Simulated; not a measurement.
Results of a calculation; reference values are marked as such.
All-electron atom: Ds5+ in [Rn] 5f14 6d4 7p1 (not the ground configuration). Level of theory: non-relativistic Kohn-Sham, PBE, spin-polarised, spherical densities, point nucleus; open shells are filled with parallel spins first (spin-orbit coupling, left out, can overturn this in heavy ions); relativity is left out, which matters for an element this heavy (a radial shooting solver on a logarithmic mesh with Libxc functionals). Some entries of the table are withheld. Estimate them.

orbital  occ.  eigenvalue (eV)  <r> (bohr)
1s up       1        -145656.1     0.01373
1s down     1        -145656.1     0.01373
2s up       1        -26252.69     0.05709
2s down     1        -26252.46     0.05709
2p up       3        -25551.39     0.04804
2p down     3        -25551.20     0.04804
3s up       1        -7072.453      0.1402
3s down     1        -7072.357      0.1402
3p up       3        -6715.511      0.1324
3p down     3        -6715.420      0.1324
3d up       5        -6048.220      0.1139
3d down     5        -6048.074      0.1139
4s up       1        -2015.842      0.2901
4s down     1        -2015.704      0.2901
4p up       3        -1840.714      0.2871
4p down     3        -1840.562      0.2871
4d up       5        -1511.523      0.2784
4d down     5        -1511.338      0.2784
4f up       7        -1047.794      0.2570
4f down     7        -1047.618      0.2570
5s up       1        -529.3479      0.5698
5s down     1        -529.0227      0.5698
5p up       3        -453.4344      0.5840
5p down     3        -453.1086      0.5840
5d up       5        -315.8027      0.6187
5d down     5        -315.4434      0.6183
5f up       7        -141.2601      0.7162
5f down     7        -140.6554      0.7131
6s up       1              (1)       1.193
6s down     1              (2)       1.185
6p up       3        -108.7932       1.283
6p down     3        -105.7767       1.276
6d up       4              (3)       1.547
6d down     0              (4)       1.545
7p up       1         -41.4976         (5)

Answer. 
(1) 6s up eigenvalue (eV): -133.8011
(2) 6s down eigenvalue (eV): -131.0852
(3) 6d up eigenvalue (eV): -68.6132
(4) 6d down eigenvalue (eV): -65.1849
(5) 7p up <r> (bohr): 2.708

Time and hardware: the calculation behind this took 0.28 s (wall time) on one thread (processor not recorded).
